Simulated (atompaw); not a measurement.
# cerium (Ce): PAW (atompaw) pseudisation with LDA (PW92), scalar-relativistic reference atom.

atompaw 4.2.0.5 was run on this input:

```
Ce 58
LDA-PW scalarrelativistic loggrid 2001 logderivrange -6 5 276
6 6 5 4 0 0
6 0 0
6 1 0
5 2 1
4 3 1
0 0 0
c
c
c
c
v
v
c
c
c
v
v
c
c
v
v
3
3.00 2.90 2.25 1.85
n
n
y
-0.75
n
y
3.2
n
custom rrkj gramschmidtortho sinc
4 0 troulliermartins
2.85
2.35
3.00
3.00
3.00
3.00
1.50
1.50
PWSCFOUT
UPFDX 0.0125d0 UPFXMIN -7.d0 UPFZMESH 58.d0
END
```

Command:

```bash
atompaw < Ce.input > Ce.log
```

Resulting log (summary file):

```
[... start of the log left out ...]
         rc =    3.0085632617919149
        irc =         1513
   rc_shape =    2.9091163350565004
    rc_vloc =    2.2532799449325478
    rc_core =    1.8541502235767735
   Vloc: Norm-conserving Troullier-Martins with l= 4;e=   0.0000E+00
   Projector type: RRKJ pseudization + Gram-Schmidt ortho.
   Sinc^2 compensation charge shape zeroed at   2.9091E+00

 Number of basis functions     8
 No.   n  nodes  l      Energy         Cp coeff         Occ
  1    5    4    0   -0.3940478E+01  0.1000000E+01  0.2000000E+01
  2    6    5    0   -0.1023360E+01 -0.2778409E-01  0.0000000E+00
  3    5    3    1   -0.2653228E+01  0.1000000E+01  0.6000000E+01
  4    6    4    1   -0.7409392E+00 -0.4679606E+00  0.0000000E+00
  5    5    2    2   -0.1104486E+01  0.1000000E+01  0.1000000E+01
  6  999    3    2   -0.7500000E+00  0.8539917E-02  0.0000000E+00
  7    4    0    3   -0.1361158E+01  0.1000000E+01  0.1000000E+01
  8  999    1    3    0.3200000E+01  0.7778796E+00  0.0000000E+00

 Eigenvalues of overlap operator (in the basis of projectors):
    1       -5.27939634E-01
    2        6.64388652E-02
    3        2.58808401E-01
    4        1.87478320E+00
    5        1.95743332E+00
    6        5.89764946E+00
    7        3.11299440E+01
    8        1.09125469E+02

The overlap operator has at least one negative eigenvalue!
It might be not positive definite...
Program is stopping.
This probably means that your projectors are too similar
or that your PAW basis is incomplete.
Advice: try to change your input parameters (f.i. : reference energies).
```

The run stopped because the overlap operator built from these waves and projectors is not positive definite.

The run took about 17 s on one core of a shared server CPU.
